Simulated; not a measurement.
U2.4+, 89.6 electrons, occupied as [Xe] 4f14 5d10 5f4 6s(up 1, down 0.6) 6p6 (fractional occupations, a model configuration). All-electron calculation, scalar-relativistic Kohn-Sham, SCAN, spin-polarised, spherical densities, finite nucleus; open shells are filled with parallel spins first (spin-orbit coupling, left out, can overturn this in heavy ions); meta-GGA in the generalised Kohn-Sham scheme; Fermi nuclear charge, rms radius 5.8571 fm. Program: a radial shooting solver on a logarithmic mesh with Libxc functionals.

X-ray form factor f0, the Fourier transform of the density (f0(0) = 89.6):

sin(theta)/lambda (1/angstrom)  f0 (electrons)
0.05                                    88.598
0.1                                     85.825
0.15                                    81.862
0.2                                     77.371
0.25                                    72.872
0.3                                     68.660
0.4                                     61.391
0.5                                     55.382
0.6                                     50.219
0.8                                     41.786
1                                       35.386
1.25                                    29.213
1.5                                     24.290
2                                       17.595

Run time: the calculation behind this took 0.35 s on one thread (processor not recorded).
